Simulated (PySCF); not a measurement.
**[Dy(mal)]+ at several levels of theory**

Computed with PySCF 2.14.0 (density fitting, no spin-orbit coupling) at the geometry relaxed with PBE0:

```xyz
9
[Dy(mal)]+ (singlet in the valence; each metal's 4f electrons, 10 of them, lie in its core potential, out of spins and levels)
Dy    0.0000    0.0000   -0.5269
O     1.3995    0.0000    1.2229
O    -1.3995    0.0000    1.2229
C     1.2333    0.0000    2.4845
C    -1.2333    0.0000    2.4845
C     0.0000    0.0000    3.1456
H     2.1497    0.0000    3.1021
H    -2.1497    0.0000    3.1021
H     0.0000    0.0000    4.2362
```

```tsv
level	basis	state	HOMO (eV)	gap (eV)	charge on Dy1 (e)	population of f-type functions on Dy1 (polarisation alone where 4f lies in the core)	dipole about the centre of mass (D)	largest force component (eV/Å)
PBE0	Dy lcecp-0-SVP with ECP56, O def2-SVP, C def2-SVP, H def2-SVP	singlet	–	–	1.34	0.02	3.62	0.01
TPSS	the same	singlet	–	–	1.28	0.02	3.39	0.90
PBE0	Dy lcecp-0-TZVP with ECP56, O def2-TZVP, C def2-TZVP, H def2-TZVP	singlet	–	–	1.47	0.03	3.66	0.38
```

In the lcecp rows the 4f levels are missing from HOMO and gap, and the state counts the valence alone.

Charges are Mulliken's, which hang on the basis. The relaxation used the grid (50, 194), these runs (75, 302) or, all-electron (x2c bases, spin-free X2C Hamiltonian), (99, 590).

What does BP86 with Dy lcecp-0-SVP with ECP56, O def2-SVP, C def2-SVP, H def2-SVP give here?

state singlet, charge on Dy1 (e) 1.25, population of f-type functions on Dy1 (polarisation alone where 4f lies in the core) 0.02, dipole about the centre of mass (D) 3.29, largest force component (eV/Å) 1.02. Time: 8.6 s on 2 threads of AMD EPYC 7R13 Processor (Zen 3) (shared host), from an already converged density.

An lcecp potential fixes the number of 4f electrons, so in runs with it no electron can move into or out of that shell; real Dy(II) is rare or takes another configuration.
